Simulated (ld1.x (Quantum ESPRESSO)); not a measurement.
Pseudopotential generation for S (Z = 16): ultrasoft, PBE, non-relativistic.

ld1.x (Quantum ESPRESSO) 7.5 input, shortened:

```
&input
   title='S', zed=16., rel=0, dft='PBE', iswitch=3,
   config='[Ne] 3s1.5 3p4.5 3d-2'
 /
 &inputp
   pseudotype=3, tm=.true., lloc=-2, rcloc=0.95,
   nlcc=.true., rcore=0.55,
   which_augfun='PSQ', rmatch_augfun_nc=.true.
 /
6
3S  1  0   1.50   0.00  0.95  1.10  0.0
3S  1  0   0.00  -0.95  0.95  1.10  0.0
3P  2  1   4.50   0.00  1.35  1.40  0.0
3P  2  1   0.00  -0.20  1.35  1.40  0.0
3D  3  2  -2.00   0.50  1.15  1.50  0.0
3D  3  2  -2.00   2.95  1.15  1.50  0.0
 &test
   configts(1)='3s1.5 3p4.5'
 /
```

All-electron outer shells of the reference configuration (PBE, non-relativistic, ld1.x):

```csv
shell,level (eV),outermost node (bohr),outermost maximum (bohr)
2p,-157.20,–,0.33
3s,-17.48,0.60,1.42
3p,-7.30,0.58,1.59
```

Is a potential produced?

No. ld1.x (Quantum ESPRESSO) 7.5 stopped with "run_pseudo: Errors in PS-KS equation": the pseudo-atom solver did not find the valence states with the expected number of nodes, which is the usual sign of a ghost state. Before that it printed "Warning: n=1, l=0 expected 0 nodes, found 1".

Time and hardware: the calculation behind this lasted 0.68 s of wall time on one thread (processor not recorded).
